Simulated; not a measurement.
**Molecular dynamics of Si₁₆B**

input.yaml

```yaml
accuracy: low
crystal:
  lattice:
    - [0.0, 5.43, 5.43]
    - [5.43, 0.0, 5.43]
    - [5.43, 5.43, 0.0]
  atoms:
    - { symbol: Si, position: [-0.00927319, 0.00574694, 0.00594298] }
    - { symbol: Si, position: [0.12582936, 0.1269404, 0.12696155] }
    - { symbol: Si, position: [-0.00186787, -0.00571653, 0.4991219] }
    - { symbol: Si, position: [0.1277361, 0.11477373, 0.62290679] }
    - { symbol: Si, position: [-0.00183199, 0.49910009, -0.00571983] }
    - { symbol: Si, position: [0.1278669, 0.62271044, 0.11483347] }
    - { symbol: Si, position: [0.0053582, 0.49664867, 0.49666691] }
    - { symbol: Si, position: [0.12930643, 0.62098002, 0.62098204] }
    - { symbol: Si, position: [0.49816078, -0.00210383, -0.00213643] }
    - { symbol: Si, position: [0.60948934, 0.12850167, 0.12841748] }
    - { symbol: Si, position: [0.50328156, -0.00491592, 0.50139052] }
    - { symbol: Si, position: [0.62508398, 0.121899, 0.62496544] }
    - { symbol: Si, position: [0.50336774, 0.50145889, -0.00503517] }
    - { symbol: Si, position: [0.62512953, 0.6250018, 0.12184217] }
    - { symbol: Si, position: [0.5034471, 0.49618016, 0.49612455] }
    - { symbol: Si, position: [0.62951366, 0.62045696, 0.62036009] }
    - { symbol: B, position: [0.24548447, 0.28890152, 0.28917543] }
magnetization:
  spin_polarized: true
basis:
  ecutwfc: 420.0
kpoints:
  mp_grid: { grid: [2, 2, 2] }
hamiltonian:
  xc: pbe
  pseudopotentials: { kind: paw, paw: { folder: soft_1 } }
scf:
  occupations: { method: fermi_dirac, width: 0.05 }
  lower_state_search: "off"
  max_iter: 50
md:
  timestep: 3
  n_steps: 100
  ensemble: nvt_langevin
  temperature: 1500.0
  initial_velocities: maxwell_boltzmann
  seed: 308006
  friction: 0.01
```

Launched with:

```bash
$ dft run input.yaml --threads 1 --pin off --max-ram 3072MiB --backend cpu --events-out ev --progress --plain --runs-dir out
```

It starts from a relaxed structure.

Output, in part (step lines):

```
md step     0: t =     0.00 fs  T =  1411.8 K  F+E_penalty+E_count = -10324.07974954 eV  E_kin = 3.102240 eV  (12 SCF iters)
md step     1: t =     3.00 fs  T =  1244.2 K  F+E_penalty+E_count = -10323.97318331 eV  E_kin = 2.734105 eV  (7 SCF iters)
md step     2: t =     6.00 fs  T =  1156.3 K  F+E_penalty+E_count = -10323.67757008 eV  E_kin = 2.540878 eV  (7 SCF iters)
md step     3: t =     9.00 fs  T =  1159.7 K  F+E_penalty+E_count = -10323.21537577 eV  E_kin = 2.548338 eV  (7 SCF iters)
md step     4: t =    12.00 fs  T =   969.6 K  F+E_penalty+E_count = -10322.67025082 eV  E_kin = 2.130716 eV  (7 SCF iters)
md step     5: t =    15.00 fs  T =   887.5 K  F+E_penalty+E_count = -10322.22385497 eV  E_kin = 1.950288 eV  (7 SCF iters)
md step     6: t =    18.00 fs  T =   833.3 K  F+E_penalty+E_count = -10321.98562782 eV  E_kin = 1.831213 eV  (7 SCF iters)
md step     7: t =    21.00 fs  T =  1033.8 K  F+E_penalty+E_count = -10321.93509075 eV  E_kin = 2.271667 eV  (7 SCF iters)
[... lines left out ...]
md step   100: t =   300.00 fs  T =  1174.3 K  F+E_penalty+E_count = -10320.34728838 eV  E_kin = 2.580492 eV  (7 SCF iters)
```

The steps, from the saved trajectory:

| time (fs) | T (K) | potential energy less start (eV) |
| --- | --- | --- |
| 0.0 | 1412 | 0.000 |
| 9.0 | 1160 | 0.864 |
| 18.0 | 833 | 2.094 |
| 27.0 | 1163 | 2.000 |
| 36.0 | 1219 | 1.779 |
| 45.0 | 1157 | 1.739 |
| 54.0 | 1069 | 2.058 |
| 63.0 | 1098 | 2.356 |
| 72.0 | 899 | 3.042 |
| 81.0 | 798 | 3.686 |
| 90.0 | 840 | 3.785 |
| 99.0 | 1070 | 3.523 |
| 108.0 | 1381 | 3.328 |
| 117.0 | 1360 | 3.226 |
| 126.0 | 1286 | 3.625 |
| 135.0 | 1178 | 3.828 |
| 144.0 | 1307 | 3.337 |
| 153.0 | 1308 | 3.198 |
| 162.0 | 1773 | 3.284 |
| 171.0 | 1690 | 3.430 |
| 180.0 | 1635 | 4.070 |
| 189.0 | 1772 | 3.973 |
| 198.0 | 2067 | 3.223 |
| 207.0 | 1984 | 3.366 |
| 216.0 | 1524 | 4.175 |
| 225.0 | 1430 | 4.419 |
| 234.0 | 1526 | 4.211 |
| 243.0 | 1516 | 3.750 |
| 252.0 | 1735 | 3.219 |
| 261.0 | 1779 | 3.769 |
| 270.0 | 1341 | 4.298 |
| 279.0 | 1019 | 4.483 |
| 288.0 | 1025 | 3.983 |
| 297.0 | 1189 | 3.720 |

The run went to its last step. A run of 0.3 ps of so small a system gives no equilibrium averages. Limits of this set-up: coarse k mesh, low accuracy level.

Mean squared displacements from the first frame to the last, about the centre of mass: Si 0.31 Å², B 0.65 Å².

Last frame:

```xyz
17
Lattice="0.0000 5.4300 5.4300 5.4300 0.0000 5.4300 5.4300 5.4300 0.0000" Properties=species:S:1:pos:R:3
Si 0.802 -0.452 0.165
Si 1.247 1.830 1.493
Si 2.320 3.586 0.674
Si 4.271 4.700 1.820
Si 2.490 0.711 3.156
Si 4.339 1.148 4.647
Si 5.230 3.061 3.233
Si 6.592 4.823 4.368
Si -0.222 3.282 3.112
Si 1.859 4.439 3.657
Si 3.138 6.256 2.777
Si 3.758 7.455 4.699
Si 3.411 3.177 5.577
Si 4.018 4.812 7.264
Si 5.282 6.187 5.793
Si 6.869 7.535 7.152
B 3.175 2.731 3.685
```

Time of the run: 13 min on 1 thread of Intel(R) Xeon(R) Platinum 8259CL CPU @ 2.50GHz (Skylake/Cascade Lake) (shared host), peak memory 0.68 GiB.
